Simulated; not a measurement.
Computed with an electronic-structure code on PBE0-D4/def2-TZVP structures; ΔE is electronic, products minus reactants. CBS: MP2 limit from def2 TZ/QZ plus the TZ coupled-cluster correction, frozen cores. This one scheme is used for every species. DFT in def2-TZVPP. For Ge, Se outer-core shells are correlated without core-valence functions, which leaves a few kJ/mol of doubt a bond. Scalar relativity is left out up to krypton. One conformer a species, not always the lowest.

`COB(N)S` + `[F][Ge]([F])([F])[SeH]` → `NB(F)S` + `C[O][Ge]([F])([F])[SeH]`  (redistribution)

```json
{"level": "ωB97X-V", "ΔE (kJ/mol)": "-4.1"}
{"level": "PBE", "ΔE (kJ/mol)": "-1.9"}
{"level": "HF/def2-TZVPP", "ΔE (kJ/mol)": "-9.2"}
{"level": "SCS-MP2/def2-TZVPP", "ΔE (kJ/mol)": "-5.7"}
```

Problem. What does CCSD(T)/CBS give? (An estimate is asked.)

Solution. The program gave: -5.1 kJ/mol. The listed levels differ from it by 1.0, 3.2, -4.1, -0.6 kJ/mol.

Largest T1 diagnostic among the species: 0.012.

In def2-TZVPP, CCSD(T) changes the Hartree–Fock value by +3.2 kJ/mol (the triples alone add +0.8 kJ/mol) and MP2 changes it by +4.4 kJ/mol.

CCSD(T)/CBS has its own doubt, a few kJ/mol and more with outer-core shells, so smaller differences from it don't rank the levels.

Wall-clock times of runs on species here (6 to 11 atoms): PBE0-D4/def2-TZVPP single point (4 runs), 2.2 to 5.5 s each on 2 to 4 threads, plus one NVIDIA H100 GPU for one of the runs; PBE0-D4/def2-TZVP vibrational analysis (2 runs), 1.7 to 2.3 min each on 4 threads. They ran on various AMD EPYC and Arm Neoverse processors. The hosts and some GPUs were shared with other jobs. The program was a development build.
